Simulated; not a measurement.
All-electron atom: the thorium ion Th89+ in 6d1 (not the ground configuration). Calculated with a radial shooting solver on a logarithmic mesh with Libxc functionals: scalar-relativistic Kohn-Sham, PBEsol, spin-polarised, spherical densities, finite nucleus; open shells are filled with parallel spins first (spin-orbit coupling, left out, can overturn this in heavy ions); Fermi nuclear charge, rms radius 5.7848 fm.

Unscreened Slater integrals over Kohn-Sham orbitals (eV). They are taken over the spin-up orbitals.

\begin{tabular}{lr}
integral & value \\ \hline
F0(6d,6d) & 43.964 \\
F2(6d,6d) & 22.502 \\
F4(6d,6d) & 15.795 \\
\end{tabular}

Derived for the open shells (J is the average intra-shell exchange parameter used in DFT+U). 6d: Racah B = F2/49 - 5 F4/441 = 0.2801 eV, C = 35 F4/441 = 1.254 eV, C/B = 4.47, F4/F2 = 0.702, J = (F2 + F4)/14 = 2.736 eV.

The run behind this took 0.02 s of wall time on one thread (processor not recorded).
